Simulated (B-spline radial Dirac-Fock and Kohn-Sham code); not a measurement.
Method: Dirac-Fock (average of configuration) total-energy differences with a finite nucleus, the Breit interaction including its frequency dependence, and self-energy and vacuum-polarisation corrections. Computed with a radial B-spline solver. Free atoms and ions in their tabulated ground configurations, energies from the vacuum level.

Q: Order these levels by binding energy, lowest first.
A. Hg 4d3/2
B. Hf²⁺ 4p1/2
C. Tc⁵⁺ 3p1/2
D. Lv 5d3/2
E. Os⁵⁺ 4d5/2
F. Mn 2s

A: E (357.5 eV), A (388.4 eV), D (397.1 eV), B (467.7 eV), C (532.1 eV), F (785.0 eV).

Q: Order these levels by binding energy, lowest first.
A. Eu⁺ 2p1/2
B. Nd⁶⁺ 2p1/2
C. Sn⁺ 2p3/2
D. Md⁶⁺ 3d5/2
E. At²⁺ 3p3/2
F. Th⁶⁺ 3p3/2

A: E (3444.2 eV), C (3946.9 eV), F (4128.5 eV), D (4721.9 eV), B (6819.3 eV), A (7628.0 eV).
